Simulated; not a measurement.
Exchange energies: the exact (Fock) value of the Kohn-Sham orbitals and density-functional approximations, in hartree. Species: Cn [Rn] 5f14 6d10 7s2; Mc [Rn] 5f14 6d10 7s2 7p3. All-electron calculation, non-relativistic Kohn-Sham, r2SCAN, spin-polarised, spherical densities, point nucleus; meta-GGA in the generalised Kohn-Sham scheme. Program: a radial shooting solver on a logarithmic mesh with Libxc functionals. Every spin shell is full or empty, so the densities are truly spherical. Functionals are evaluated on that one density, not self-consistently.

[
 {"functional": "exact", "Cn": "-595.326", "Mc": "-620.501"},
 {"functional": "LDA", "Cn": "-575.72", "Mc": "-600.23"},
 {"functional": "B88", "Cn": "-595.40", "Mc": "-620.51"},
 {"functional": "PBEsol", "Cn": "-585.80", "Mc": "-610.61"},
 {"functional": "AM05", "Cn": "-576.56", "Mc": "-601.09"},
 {"functional": "APBE", "Cn": "-596.19", "Mc": "-621.31"},
 {"functional": "SCAN", "Cn": "-594.95", "Mc": "-620.02"},
 {"functional": "MS2", "Cn": "-591.09", "Mc": "-616.03"},
 {"functional": "Tao-Mo", "Cn": "-590.27", "Mc": "-615.19"},
 {"functional": "TASK", "Cn": "-585.67", "Mc": "-610.48"},
 {"functional": "MVS", "Cn": "-595.38", "Mc": "-620.48"}
]

Timing: of two timed runs behind this, the shorter took 0.25 s of wall time and the longer 0.27 s, on one thread (processor not recorded).
